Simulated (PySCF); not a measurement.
PySCF input file for C₃H₆OSi₂, SMILES [SiH2]1[Si@@H](C=O)C=C1, CAM-B3LYP/def2-TZVP. Coordinates come from a PBE0-D3(BJ)/def2-SVP optimisation. The structure was generated by enumeration; whether it is a known compound was not checked. Other conformers were not sampled.

```python
import numpy as np
from pyscf import gto, scf, dft, lo
from pyscf.data import radii
from pyscf.prop.polarizability import rks as pol

mol = gto.M(
    atom='''
    O     2.99966507   -0.42651224    0.29354800
    C     1.95068881   -0.39522455   -0.29851881
    Si    0.40227416    0.55540174    0.35598543
    C    -0.74363186    1.12950577   -1.03310224
    C    -1.82539617    0.31383802   -0.96512957
    Si   -1.52720672   -0.76759310    0.55645206
    H     1.82353039   -0.96666881   -1.26291515
    H     0.84737086    1.54636309    1.37907495
    H    -0.62548173    1.90927107   -1.79783995
    H    -2.65939052    0.35832509   -1.67872009
    H    -1.46716360   -2.24362335    0.31989920
    H    -2.45709488   -0.50960579    1.69849583
    ''',
    basis='def2-TZVP',
    charge=0,
    spin=0,
    max_memory=1600,
    verbose=4,
)
mf = dft.RKS(mol, xc='cam-b3lyp').density_fit(auxbasis='def2-universal-jkfit')
mf.grids.level = 3
mf.conv_tol = 1e-10
mf.max_cycle = 100
mf.kernel()
mf.analyze()

dm = mf.make_rdm1()
dma, dmb = (dm[0], dm[1]) if dm.ndim == 3 else (dm / 2, dm / 2)
S, Zs, sl = mol.intor('int1e_ovlp'), mol.atom_charges(), mol.aoslice_by_atom()[:, 2:]
def atom_sum(d, blocks=sl):
    return np.array([d[p0:p1].sum() for p0, p1 in blocks])
pop = {'Mulliken': (atom_sum(np.diag(dma @ S)), atom_sum(np.diag(dmb @ S)))}
for name, c in (('lowdin', lo.orth_ao(mol, 'lowdin', pre_orth_ao=None)), ('meta_lowdin', lo.orth_ao(mol, 'meta_lowdin'))):
    c = S @ c
    pop[name] = (atom_sum(np.diag(c.T @ dma @ c)), atom_sum(np.diag(c.T @ dmb @ c)))
orbo = mf.mo_coeff[:, mf.mo_occ > 0]
c = S @ lo.vec_lowdin(lo.iao.iao(mol, orbo), S)
ref = lo.iao.reference_mol(mol).aoslice_by_atom()[:, 2:]
pop['IAO'] = (atom_sum(np.diag(c.T @ dma @ c), ref), atom_sum(np.diag(c.T @ dmb @ c), ref))
for name, (a, b) in pop.items():
    print(name, 'charges', (Zs - a - b).round(4), 'spin', (a - b).round(4))
PS, RS = (dma + dmb) @ S, (dma - dmb) @ S
mayer = np.array([[(PS[a:b, c:d] * PS[c:d, a:b].T + RS[a:b, c:d] * RS[c:d, a:b].T).sum() for c, d in sl] for a, b in sl])
c = S @ lo.orth_ao(mol, 'lowdin', pre_orth_ao=None)
wa, wb = c.T @ dma @ c, c.T @ dmb @ c
wiberg = np.array([[2 * (wa[a:b, e:f]**2 + wb[a:b, e:f]**2).sum() for e, f in sl] for a, b in sl])
for i in range(mol.natm):
    for j in range(i):
        if max(mayer[i, j], wiberg[i, j]) > 0.1:
            print(f'bond order {mol.atom_symbol(j)}{j + 1}-{mol.atom_symbol(i)}{i + 1}: Mayer {mayer[i, j]:.3f}, Wiberg (Lowdin) {wiberg[i, j]:.3f}')
# multipoles about the centre of nuclear charge
Zn = np.array([gto.charge(mol.atom_pure_symbol(i)) for i in range(mol.natm)])
O = Zn @ mol.atom_coords() / Zn.sum()
R = mol.atom_coords() - O
with mol.with_common_orig(O):
    r, rr = mol.intor('int1e_r'), mol.intor('int1e_rr').reshape(3, 3, mol.nao, mol.nao)
dip = (Zs @ R - np.einsum('xij,ij->x', r, dma + dmb)) * 2.541746473
q2 = np.einsum('a,ax,ay->xy', Zs, R, R) - np.einsum('xyij,ij->xy', rr, dma + dmb)
quad = (1.5 * q2 - 0.5 * np.trace(q2) * np.eye(3)) * 1.3450342
print('dipole / D', dip.round(4), 'traceless quadrupole (Buckingham) / D A', quad.round(4))
# charges fitted to the electrostatic potential on shells of 1.4 to 2.0 van der Waals radii
rv = radii.VDW[Zn]
leb = dft.LebedevGrid.MakeAngularGrid(50)[:, :3]
pts = np.vstack([p for s in (1.4, 1.6, 1.8, 2.0) for i in range(mol.natm) for p in [mol.atom_coord(i) + s * rv[i] * leb]
                 for p in [p[(np.linalg.norm(p[:, None] - mol.atom_coords(), axis=2) >= s * rv - 1e-6).all(1)]]])
A = 1 / np.linalg.norm(pts[:, None] - mol.atom_coords(), axis=2)
V = A @ Zs - np.hstack([np.einsum('gij,ij->g', mol.intor('int1e_grids', grids=p), dma + dmb) for p in np.array_split(pts, 40)])
n = mol.natm
esp = np.linalg.solve(np.block([[A.T @ A, np.ones((n, 1))], [np.ones((1, n)), np.zeros((1, 1))]]), np.r_[A.T @ V, mol.charge])[:n]
print('ESP charges', esp.round(4))
p = pol.Polarizability(mf)
p.max_cycle_cphf = 60
try:
    alpha = p.polarizability()
except RuntimeError as err:
    print('polarisability failed:', err)
```

Output:

```
[...]
MO #199 energy= 3.72527566722996   occ= 0
MO #200 energy= 3.77771782377142   occ= 0
MO #201 energy= 3.81678045558588   occ= 0
MO #202 energy= 3.8338670606677    occ= 0
MO #203 energy= 4.12571287704036   occ= 0
MO #204 energy= 4.13764005906818   occ= 0
MO #205 energy= 4.36854622889153   occ= 0
MO #206 energy= 4.3870276794984    occ= 0
MO #207 energy= 4.39338767876734   occ= 0
MO #208 energy= 4.45262059276013   occ= 0
MO #209 energy= 4.63884127053808   occ= 0
MO #210 energy= 4.81140519306744   occ= 0
MO #211 energy= 5.23027748101053   occ= 0
MO #212 energy= 5.24046870306196   occ= 0
MO #213 energy= 5.54826901384042   occ= 0
MO #214 energy= 5.62237449040998   occ= 0
MO #215 energy= 6.12767482661769   occ= 0
MO #216 energy= 6.22401379547069   occ= 0
MO #217 energy= 6.24227516508514   occ= 0
MO #218 energy= 6.2761221098888    occ= 0
MO #219 energy= 6.37457485409265   occ= 0
MO #220 energy= 6.37615246984242   occ= 0
MO #221 energy= 6.40915751369949   occ= 0
MO #222 energy= 6.4480503199792    occ= 0
MO #223 energy= 6.45330478057685   occ= 0
MO #224 energy= 6.60247418774111   occ= 0
MO #225 energy= 6.69673109847049   occ= 0
MO #226 energy= 6.83890029450875   occ= 0
MO #227 energy= 6.93830380181095   occ= 0
MO #228 energy= 7.09551412014848   occ= 0
MO #229 energy= 10.9826118685809   occ= 0
MO #230 energy= 11.3842256334887   occ= 0
MO #231 energy= 21.9438981676074   occ= 0
MO #232 energy= 22.5471797112276   occ= 0
MO #233 energy= 22.6057551064816   occ= 0
MO #234 energy= 43.7233368998837   occ= 0
 ** Mulliken pop on meta-lowdin orthogonal AOs  **
 ** Mulliken pop  **
pop of  0 O 1s            1.99995
pop of  0 O 2s            1.67541
pop of  0 O 3s            0.00909
pop of  0 O 4s            0.00050
pop of  0 O 5s            0.00005
pop of  0 O 2px           1.53312
pop of  0 O 2py           1.49521
pop of  0 O 2pz           1.62531
pop of  0 O 3px           0.00234
pop of  0 O 3py           0.00351
pop of  0 O 3pz           0.00561
pop of  0 O 4px           0.00017
pop of  0 O 4py           0.00008
pop of  0 O 4pz           0.00008
pop of  0 O 3dxy          0.00223
pop of  0 O 3dyz          0.00069
pop of  0 O 3dz^2         0.00154
pop of  0 O 3dxz          0.00589
pop of  0 O 3dx2-y2       0.00455
pop of  0 O 4dxy          0.00006
pop of  0 O 4dyz          0.00001
pop of  0 O 4dz^2         0.00006
pop of  0 O 4dxz          0.00034
pop of  0 O 4dx2-y2       0.00027
pop of  0 O 4f-3          0.00007
pop of  0 O 4f-2          0.00008
pop of  0 O 4f-1          0.00001
pop of  0 O 4f+0          0.00018
pop of  0 O 4f+1          0.00013
pop of  0 O 4f+2          0.00044
pop of  0 O 4f+3          0.00023
pop of  1 C 1s            1.99989
pop of  1 C 2s            1.06619
pop of  1 C 3s            0.00773
pop of  1 C 4s            0.00205
pop of  1 C 5s            0.00032
pop of  1 C 2px           0.95924
pop of  1 C 2py           0.87760
pop of  1 C 2pz           0.96647
pop of  1 C 3px           0.01224
pop of  1 C 3py           0.00213
pop of  1 C 3pz           0.00531
pop of  1 C 4px           0.00186
pop of  1 C 4py           0.00048
pop of  1 C 4pz           0.00064
pop of  1 C 3dxy          0.00390
pop of  1 C 3dyz          0.00178
pop of  1 C 3dz^2         0.00294
pop of  1 C 3dxz          0.00359
pop of  1 C 3dx2-y2       0.00148
pop of  1 C 4dxy          0.00038
pop of  1 C 4dyz          0.00019
pop of  1 C 4dz^2         0.00032
pop of  1 C 4dxz          0.00045
pop of  1 C 4dx2-y2       0.00047
pop of  1 C 4f-3          0.00052
pop of  1 C 4f-2          0.00030
pop of  1 C 4f-1          0.00055
pop of  1 C 4f+0          0.00041
pop of  1 C 4f+1          0.00033
pop of  1 C 4f+2          0.00082
pop of  1 C 4f+3          0.00047
pop of  2 Si 1s           1.99999
pop of  2 Si 2s           1.99963
pop of  2 Si 3s           1.08848
pop of  2 Si 4s           0.00321
pop of  2 Si 5s           0.00030
pop of  2 Si 2px          1.99983
pop of  2 Si 2py          1.99983
pop of  2 Si 2pz          1.99983
pop of  2 Si 3px          0.76922
pop of  2 Si 3py          0.82582
pop of  2 Si 3pz          0.76608
pop of  2 Si 4px          0.00963
pop of  2 Si 4py          0.00581
pop of  2 Si 4pz          0.00630
pop of  2 Si 5px          0.00088
pop of  2 Si 5py          0.00059
pop of  2 Si 5pz          0.00070
pop of  2 Si 6px          0.00008
pop of  2 Si 6py          0.00006
pop of  2 Si 6pz          0.00008
pop of  2 Si 3dxy         0.01051
pop of  2 Si 3dyz         0.00723
pop of  2 Si 3dz^2        0.00645
pop of  2 Si 3dxz         0.00662
pop of  2 Si 3dx2-y2      0.00168
pop of  2 Si 4dxy         0.00197
pop of  2 Si 4dyz         0.00219
pop of  2 Si 4dz^2        0.00079
pop of  2 Si 4dxz         0.00173
pop of  2 Si 4dx2-y2      0.00152
pop of  2 Si 4f-3         0.00074
pop of  2 Si 4f-2         0.00094
pop of  2 Si 4f-1         0.00073
pop of  2 Si 4f+0         0.00020
pop of  2 Si 4f+1         0.00052
pop of  2 Si 4f+2         0.00048
pop of  2 Si 4f+3         0.00030
pop of  3 C 1s            1.99989
pop of  3 C 2s            1.07340
pop of  3 C 3s            0.00273
pop of  3 C 4s            0.00115
pop of  3 C 5s            0.00015
pop of  3 C 2px           1.09908
pop of  3 C 2py           1.03536
pop of  3 C 2pz           1.08642
pop of  3 C 3px           0.00332
pop of  3 C 3py           0.00337
pop of  3 C 3pz           0.00295
pop of  3 C 4px           0.00094
pop of  3 C 4py           0.00059
pop of  3 C 4pz           0.00056
pop of  3 C 3dxy          0.00153
pop of  3 C 3dyz          0.00164
pop of  3 C 3dz^2         0.00093
pop of  3 C 3dxz          0.00157
pop of  3 C 3dx2-y2       0.00118
pop of  3 C 4dxy          0.00024
pop of  3 C 4dyz          0.00038
pop of  3 C 4dz^2         0.00022
pop of  3 C 4dxz          0.00024
pop of  3 C 4dx2-y2       0.00022
pop of  3 C 4f-3          0.00038
pop of  3 C 4f-2          0.00027
pop of  3 C 4f-1          0.00049
pop of  3 C 4f+0          0.00021
pop of  3 C 4f+1          0.00035
pop of  3 C 4f+2          0.00054
pop of  3 C 4f+3          0.00013
pop of  4 C 1s            1.99989
pop of  4 C 2s            1.07503
pop of  4 C 3s            0.00264
pop of  4 C 4s            0.00132
pop of  4 C 5s            0.00017
pop of  4 C 2px           1.05583
pop of  4 C 2py           1.05480
pop of  4 C 2pz           1.09637
pop of  4 C 3px           0.00305
pop of  4 C 3py           0.00355
pop of  4 C 3pz           0.00282
pop of  4 C 4px           0.00081
pop of  4 C 4py           0.00073
pop of  4 C 4pz           0.00051
pop of  4 C 3dxy          0.00165
pop of  4 C 3dyz          0.00198
pop of  4 C 3dz^2         0.00093
pop of  4 C 3dxz          0.00129
pop of  4 C 3dx2-y2       0.00114
pop of  4 C 4dxy          0.00024
pop of  4 C 4dyz          0.00030
pop of  4 C 4dz^2         0.00023
pop of  4 C 4dxz          0.00037
pop of  4 C 4dx2-y2       0.00018
pop of  4 C 4f-3          0.00031
pop of  4 C 4f-2          0.00020
pop of  4 C 4f-1          0.00047
pop of  4 C 4f+0          0.00022
pop of  4 C 4f+1          0.00036
pop of  4 C 4f+2          0.00060
pop of  4 C 4f+3          0.00021
pop of  5 Si 1s           1.99999
pop of  5 Si 2s           1.99963
pop of  5 Si 3s           1.09486
pop of  5 Si 4s           0.00293
pop of  5 Si 5s           0.00027
pop of  5 Si 2px          1.99983
pop of  5 Si 2py          1.99983
pop of  5 Si 2pz          1.99983
pop of  5 Si 3px          0.86384
pop of  5 Si 3py          0.82722
pop of  5 Si 3pz          0.75538
pop of  5 Si 4px          0.00581
pop of  5 Si 4py          0.00762
pop of  5 Si 4pz          0.00713
pop of  5 Si 5px          0.00030
pop of  5 Si 5py          0.00061
pop of  5 Si 5pz          0.00077
pop of  5 Si 6px          0.00004
pop of  5 Si 6py          0.00008
pop of  5 Si 6pz          0.00009
pop of  5 Si 3dxy         0.00583
pop of  5 Si 3dyz         0.00526
pop of  5 Si 3dz^2        0.00864
pop of  5 Si 3dxz         0.00547
pop of  5 Si 3dx2-y2      0.00826
pop of  5 Si 4dxy         0.00046
pop of  5 Si 4dyz         0.00069
pop of  5 Si 4dz^2        0.00134
pop of  5 Si 4dxz         0.00209
pop of  5 Si 4dx2-y2      0.00238
pop of  5 Si 4f-3         0.00109
pop of  5 Si 4f-2         0.00016
pop of  5 Si 4f-1         0.00048
pop of  5 Si 4f+0         0.00007
pop of  5 Si 4f+1         0.00102
pop of  5 Si 4f+2         0.00047
pop of  5 Si 4f+3         0.00015
pop of  6 H 1s            0.92268
pop of  6 H 2s            0.00558
pop of  6 H 3s            0.00306
pop of  6 H 2px           0.00018
pop of  6 H 2py           0.00042
pop of  6 H 2pz           0.00088
pop of  7 H 1s            1.07273
pop of  7 H 2s            0.00369
pop of  7 H 3s            0.00054
pop of  7 H 2px           0.00043
pop of  7 H 2py           0.00170
pop of  7 H 2pz           0.00175
pop of  8 H 1s            0.87311
pop of  8 H 2s            0.00433
pop of  8 H 3s            0.00258
pop of  8 H 2px           0.00007
pop of  8 H 2py           0.00043
pop of  8 H 2pz           0.00043
pop of  9 H 1s            0.87270
pop of  9 H 2s            0.00436
pop of  9 H 3s            0.00259
pop of  9 H 2px           0.00047
pop of  9 H 2py           0.00006
pop of  9 H 2pz           0.00039
pop of  10 H 1s           1.08378
pop of  10 H 2s           0.00271
pop of  10 H 3s           0.00066
pop of  10 H 2px          0.00003
pop of  10 H 2py          0.00372
pop of  10 H 2pz          0.00016
pop of  11 H 1s           1.07882
pop of  11 H 2s           0.00277
pop of  11 H 3s           0.00062
pop of  11 H 2px          0.00154
pop of  11 H 2py          0.00019
pop of  11 H 2pz          0.00215
 [note: PySCF takes these on meta-Lowdin orbitals]
 ** Mulliken atomic charges  **
charge of    0O =     -0.36720
charge of    1C =      0.07895
charge of    2Si =      0.47908
charge of    3C =     -0.32041
charge of    4C =     -0.30819
charge of    5Si =      0.39006
charge of    6H =      0.06720
charge of    7H =     -0.08084
charge of    8H =      0.11905
charge of    9H =      0.11942
charge of   10H =     -0.09106
charge of   11H =     -0.08608
Dipole moment(X, Y, Z, Debye): -2.62645,  0.45808, -1.33121
Mulliken charges [-0.2313  0.0228  0.2218 -0.235  -0.1972  0.1513  0.086  -0.0178  0.1295
  0.129  -0.0313 -0.0277] spin [0. 0. 0. 0. 0. 0. 0. 0. 0. 0. 0. 0.]
lowdin charges [ 0.1133 -0.3961  0.2857 -0.2531 -0.2594  0.242   0.1037 -0.0209  0.1258
  0.1252 -0.0348 -0.0314] spin [0. 0. 0. 0. 0. 0. 0. 0. 0. 0. 0. 0.]
meta_lowdin charges [-0.3672  0.079   0.4791 -0.3204 -0.3082  0.3901  0.0672 -0.0808  0.1191
  0.1194 -0.0911 -0.0861] spin [0. 0. 0. 0. 0. 0. 0. 0. 0. 0. 0. 0.]
IAO charges [-0.3742  0.0226  0.596  -0.3999 -0.3877  0.5012  0.091  -0.1077  0.1471
  0.1474 -0.1206 -0.1152] spin [0. 0. 0. 0. 0. 0. 0. 0. 0. 0. 0. 0.]
bond order O1-C2: Mayer 2.051, Wiberg (Lowdin) 2.813
bond order O1-Si3: Mayer 0.044, Wiberg (Lowdin) 0.193
bond order C2-Si3: Mayer 0.903, Wiberg (Lowdin) 1.077
bond order Si3-C4: Mayer 0.918, Wiberg (Lowdin) 1.079
bond order Si3-C5: Mayer 0.060, Wiberg (Lowdin) 0.381
bond order C4-C5: Mayer 1.805, Wiberg (Lowdin) 2.047
bond order Si3-Si6: Mayer 0.931, Wiberg (Lowdin) 0.987
bond order C4-Si6: Mayer 0.074, Wiberg (Lowdin) 0.383
bond order C5-Si6: Mayer 0.936, Wiberg (Lowdin) 1.112
bond order C2-H7: Mayer 0.898, Wiberg (Lowdin) 0.890
bond order Si3-H8: Mayer 0.959, Wiberg (Lowdin) 0.907
bond order C4-H9: Mayer 0.934, Wiberg (Lowdin) 0.869
bond order C5-H9: Mayer 0.000, Wiberg (Lowdin) 0.104
bond order C4-H10: Mayer 0.003, Wiberg (Lowdin) 0.104
bond order C5-H10: Mayer 0.934, Wiberg (Lowdin) 0.871
bond order Si6-H11: Mayer 0.945, Wiberg (Lowdin) 0.941
bond order Si6-H12: Mayer 0.946, Wiberg (Lowdin) 0.937
dipole / D [-2.6264  0.4581 -1.3312] traceless quadrupole (Buckingham) / D A [[-10.1273   2.18    -2.083 ]
 [  2.18     4.4624  -1.544 ]
 [ -2.083   -1.544    5.6649]]
ESP charges [-0.4268  0.3713  0.1618 -0.2466 -0.192   0.163  -0.0017 -0.0314  0.1477
  0.1441 -0.0541 -0.0354]
Isotropic polarizability 89.8391196368
Polarizability anisotropy 30.1006959836
```

The run converged. The polarizabilities are in bohr³. PySCF's printed anisotropy uses only the diagonal of the tensor, so it depends on the molecule's orientation; it leaves out the off-diagonal elements (xy 8.15, xz 2.20, yz −3.88 bohr³), and the rotation-invariant anisotropy is larger.

Cost: very roughly 2.4 core-minutes.
